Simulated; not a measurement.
A set of 12 reactions (hydrogenolysis), with CCSD(T)/CBS values in kJ/mol:

| reaction | ΔE |
| --- | --- |
| `C=C(O)OCF` + H₂ → `C=C(O)OC` + H–F | -93.3 |
| `C[SiH](O)O[SiH2]O` + H₂ → `C[SiH](O)O[SiH3]` + H₂O | 92.1 |
| `N=C([SiH3])CI` + H₂ → `CC(=N)[SiH3]` + HI | -61.4 |
| `[SnH3]/[CH]=[C]1\[CH2][AlH]1` + H₂ → `C=[C]1[CH2][AlH]1` + `[SnH4]` | -21.7 |
| `N[SiH2]C1=CS1` + H₂ → `[SiH3]C1=CS1` + NH₃ | 34.2 |
| `Cl[SiH]1CO[SiH2]1` + H₂ → `C1O[SiH2][SiH2]1` + HCl | 76.6 |
| `CCC(C)=O` + H₂ → `CC(C)=O` + CH₄ | -65.8 |
| `N[SiH2][SiH2][SiH3]` + H₂ → `N[SiH3]` + `[SiH3][SiH3]` | -16.3 |
| `CNB(F)F` + H₂ → `CNBF` + H–F | 113.3 |
| `O[SiH2][Si](F)(Cl)Cl` + H₂ → `F[SiH](Cl)Cl` + `O[SiH3]` | -29.0 |
| `[SiH3]C[SeH]` + H₂ → `C[SeH]` + SiH₄ | -20.9 |
| `O[CH2][Al]([SH])[Br]` + H₂ → `[SH][AlH][Br]` + CH₃OH | -38.6 |

Gas-phase electronic energies from the program, PBE0-D4/def2-TZVP geometries. CCSD(T)/CBS is the MP2 limit (def2-TZVPP, def2-QZVPP) plus CCSD(T) − MP2 in def2-TZVPP, frozen cores. This one scheme is used for every species. DFT in def2-TZVPP. B3LYP here is the variant with VWN-RPA as its local correlation; programs differ in this. Elements past krypton have def2 core potentials. For Br, I, Se, Sn outer-core shells are correlated without core-valence functions, which leaves a few kJ/mol of doubt a bond. Scalar relativity is left out up to krypton. One conformer a species, not always the lowest.

Give the mean, mean absolute and largest difference (level minus CCSD(T)/CBS, kJ/mol) for: PBE-D4, r2SCAN-D4, B3LYP-D4, ωB97M-V, PBE, r2SCAN, PBE0, B3LYP, HF/def2-TZVPP, CCSD(T)/def2-TZVPP, MP2/def2-QZVPP, SCS-MP2/def2-QZVPP, MP2/CBS(def2), CCSD/CBS(def2). (Best estimate.)

Computed: 
```json
{"level": "PBE-D4", "mean": "3.4", "mean absolute": "5.7", "largest": "19.2"}
{"level": "r2SCAN-D4", "mean": "3.4", "mean absolute": "6.5", "largest": "15.5"}
{"level": "B3LYP-D4", "mean": "0.1", "mean absolute": "4.4", "largest": "11.0"}
{"level": "ωB97M-V", "mean": "-1.0", "mean absolute": "4.9", "largest": "-12.1"}
{"level": "PBE", "mean": "-2.4", "mean absolute": "7.1", "largest": "-13.3"}
{"level": "r2SCAN", "mean": "1.8", "mean absolute": "6.2", "largest": "15.2"}
{"level": "PBE0", "mean": "-5.7", "mean absolute": "7.4", "largest": "-18.4"}
{"level": "B3LYP", "mean": "-9.2", "mean absolute": "11.6", "largest": "-23.3"}
{"level": "HF/def2-TZVPP", "mean": "-20.3", "mean absolute": "23.2", "largest": "-40.3"}
{"level": "CCSD(T)/def2-TZVPP", "mean": "-2.4", "mean absolute": "3.7", "largest": "-6.0"}
{"level": "MP2/def2-QZVPP", "mean": "3.9", "mean absolute": "4.8", "largest": "9.4"}
{"level": "SCS-MP2/def2-QZVPP", "mean": "-1.2", "mean absolute": "2.8", "largest": "-8.6"}
{"level": "MP2/CBS(def2)", "mean": "4.9", "mean absolute": "5.8", "largest": "11.7"}
{"level": "CCSD/CBS(def2)", "mean": "-4.4", "mean absolute": "4.4", "largest": "-7.9"}
```

The largest T1 diagnostic in the set is 0.014, for `[SnH3]/[CH]=[C]1\[CH2][AlH]1` (customary mark 0.02).

CCSD(T)/CBS is a level of theory with its own doubt, and the functionals carry their triple-zeta basis error, so these figures describe this set and don't rank the functionals.

Wall-clock times of runs on species here (2 to 14 atoms): PBE-D4/def2-TZVPP single point (36 runs), 0.1 to 5 s each on 2 to 4 threads, plus one NVIDIA H100 GPU for 2 of the runs; B3LYP-D4/def2-TZVPP single point (36 runs), 0.1 to 9 s each on 2 to 4 threads, plus one NVIDIA H100 GPU for 2 of the runs; B97M-V/def2-TZVPP single point (27 runs), 0.15 to 16 s each on 2 to 4 threads; wB97M-V/def2-TZVPP single point (36 runs), 0.15 to 20 s each on 2 to 4 threads, plus one NVIDIA H100 GPU for 2 of the runs; PBE0-D4/def2-TZVP relaxation (36 runs), 0.15 s to 2.1 min each on 2 to 4 threads, plus one NVIDIA H100 GPU for 2 of the runs; PBE0-D4/def2-TZVP vibrational analysis (27 runs), 0.15 s to 3.4 min each on 2 to 4 threads. They ran on various AMD EPYC, Arm Neoverse and Intel Xeon processors (where recorded). Some hosts and some GPUs were shared with other jobs. The program was a development build.
